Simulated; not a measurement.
Consider the redistribution: `NPB[SiH3]` + `C[SiH](O)F` → `C[SiH](F)PN` + `OB[SiH3]`.

Gas-phase electronic energies from the program, PBE0-D4/def2-TZVP geometries. CCSD(T)/CBS adds triple-zeta CCSD(T) − MP2 to the extrapolated MP2 energy (def2 sets, frozen cores). Functionals use def2-TZVPP. B3LYP here is the variant with VWN-RPA as its local correlation; programs differ in this. Each species was taken in one conformer, which may not be the lowest.

Is it downhill or uphill in electronic energy at CCSD(T)/CBS, and by how much? (Estimate.)

Computed: Uphill: ΔE = +0.12 eV.

What do these levels give: PBE-D4, B2PLYP, PBE, r2SCAN, PBE0, B3LYP, SCS-MP2/def2-TZVPP, CCSD/def2-TZVPP, HF/def2-QZVPP, SCS-MP2/def2-QZVPP, HF/CBS(def2), CCSD/CBS(def2)? (Estimate.)

The calculation gave: PBE-D4 0.04, B2PLYP 0.09, PBE 0.05, r2SCAN 0.17, PBE0 0.07, B3LYP 0.05, SCS-MP2/def2-TZVPP 0.08, CCSD/def2-TZVPP 0.07, HF/def2-QZVPP 0.00, SCS-MP2/def2-QZVPP 0.10, HF/CBS(def2) 0.00, CCSD/CBS(def2) 0.09 eV.

Largest T1 diagnostic among the species: 0.017.

In def2-TZVPP, CCSD(T) changes the Hartree–Fock value by +0.11 eV (the triples alone add +0.03 eV) and MP2 changes it by +0.16 eV.

Wall-clock times of runs on species here (8 to 12 atoms): PBE-D4/def2-TZVPP single point (4 runs), 1.6 to 3.9 s each on 2 to 4 threads; PBE0-D4/def2-TZVP vibrational analysis (3 runs), 57 s to 3.4 min each on 2 threads. They ran on Arm Neoverse V1 or Intel Xeon Platinum 8559C (where recorded). Some hosts were shared, and the program was a development build.
